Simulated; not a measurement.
Results of a calculation; reference values are marked as such.
Task: The curium ion Cm14+, configuration [Hg] 5f1 7s1 (not the ground configuration). Code: a radial shooting solver on a logarithmic mesh with Libxc functionals. Model: non-relativistic Kohn-Sham, TPSS, spin-polarised, spherical densities, point nucleus; open shells are filled with parallel spins first (spin-orbit coupling, left out, can overturn this in heavy ions); meta-GGA in the generalised Kohn-Sham scheme; relativity is left out, which matters for an element this heavy. Some entries of the table are withheld. Estimate them.

orbital  occ.  eigenvalue (eV)  r(max) (bohr)
1s up       1        -110065.8        0.01046
1s down     1        -110065.7        0.01046
2s up       1        -19472.13        0.05649
2s down     1        -19472.10        0.05649
2p up       3        -18870.37        0.04371
2p down     3        -18870.34        0.04371
3s up       1        -5174.589         0.1522
3s down     1        -5174.307         0.1522
3p up       3        -4878.548         0.1425
3p down     3        -4878.289         0.1425
3d up       5        -4327.409         0.1110
3d down     5        -4327.215         0.1110
4s up       1        -1528.917         0.3299
4s down     1        -1528.829         0.3299
4p up       3        -1389.967         0.3262
4p down     3        -1389.859         0.3262
4d up       5        -1131.135         0.3130
4d down     5        -1130.983         0.3131
4f up       7        -772.0034         0.2632
4f down     7        -771.7479         0.2633
5s up       1        -529.1246         0.6663
5s down     1        -528.1804         0.6660
5p up       3        -472.6141         0.6825
5p down     3        -471.6017         0.6820
5d up       5        -371.8995         0.7191
5d down     5        -370.7615         0.7183
5f up       1              (1)         0.8031
5f down     0              (2)         0.8025
6s up       1              (3)            (4)
6s down     1              (5)            (6)
7s up       1        -142.9908          2.198
7s down     0        -140.5601          2.195

Result: 
(1) 5f up eigenvalue (eV): -248.1693
(2) 5f down eigenvalue (eV): -246.9211
(3) 6s up eigenvalue (eV): -242.3893
(4) 6s up r(max) (bohr): 1.274
(5) 6s down eigenvalue (eV): -241.4437
(6) 6s down r(max) (bohr): 1.276

The calculation behind this took 0.18 s (wall time) on one thread (processor not recorded).
